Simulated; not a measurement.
A structure relaxed at B3LYP-D4/def2-SVP, charge 0, singlet:

```tsv
atom	x (Å)	y (Å)	z (Å)
Nb1	1.914	0.675	0.731
N2	0.338	0.530	0.023
C3	-0.963	0.353	-0.547
C4	-1.461	-1.087	-0.410
H5	-1.660	1.053	-0.051
H6	-0.922	0.649	-1.612
H7	-2.462	-1.187	-0.858
H8	-0.780	-1.785	-0.920
H9	-1.523	-1.378	0.650
Cl10	2.544	2.889	0.491
Cl11	3.288	-0.768	-0.445
Cl12	1.687	0.055	2.948
```

Question: Give its formula, name or SMILES and point group.

Answer: Nb(NEt)Cl3 (C2H5Cl3NNb). Point group Cs (tolerance 0.1 Å).

Question: Summarise the bond lengths by kind (pairs closer than 1.2 times the sum of covalent radii, bridged metal pairs left out).

Answer: 3 × Cl–Nb 2.31 Å; 1 × N–Nb 1.73 Å; 1 × C–N 1.43 Å; 1 × C–C 1.53 Å; 5 × C–H 1.10 to 1.11 Å. The metal has 4 neighbours: N 1.73 Å, Cl 2.31 Å, Cl 2.31 Å, Cl 2.31 Å.

In the def2 sets Nb takes a core potential; there is no spin–orbit coupling.

The B3LYP-D4/def2-SVP relaxation behind this (12 atoms in its input) took 18 s on 4 threads of Arm Neoverse V2. The command was `dft run in.yaml --threads 4 --pin off --events-out ev --progress --plain --max-ram 8704MiB`. The host was shared with other jobs. The program was a development build.
